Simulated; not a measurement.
`N[SiH](F)[SeH]`. The species carries charge 0 and has multiplicity 1.

Z-matrix (Å, degrees):
```
Si
F 1 1.597
Se 1 2.261 2 113.9
N 1 1.695 2 105.7 3 119.9
H 1 1.481 2 105.0 3 -114.3
H 3 1.469 1 92.3 2 71.4
H 4 1.005 1 121.5 2 -160.7
H 4 1.007 1 121.9 2 42.1
```

Question: List the harmonic frequencies (cm⁻¹, unscaled) at PBE0-D4/def2-TZVP. (An estimate is asked.)

Answer: the program gave: 167, 173, 214, 263, 288, 358, 400, 617, 776, 819, 848, 907, 938, 1569, 2233, 2443, 3617, 3721.

Question: Is this a minimum?

Answer: Yes, all 18 modes are real.

Question: Give the ideal-gas thermochemistry at 298.15 K and 1 bar (rigid rotor, harmonic oscillator; point group C1, symmetry number 1).

Answer: Zero-point energy 121.7 kJ/mol; H(298) − E = 141.6 kJ/mol; entropy 340.6 J/(mol·K), of which translation 170.8, rotation 113.8, vibration 56.0; G(298) − E = 40.1 kJ/mol.

Wall times of runs on this molecule (8 atoms): PBE0-D4/def2-TZVP relaxation, 31 s; PBE0-D4/def2-TZVP vibrational analysis, 99 s. They ran on 4 threads (processor not recorded). The program was a development build.
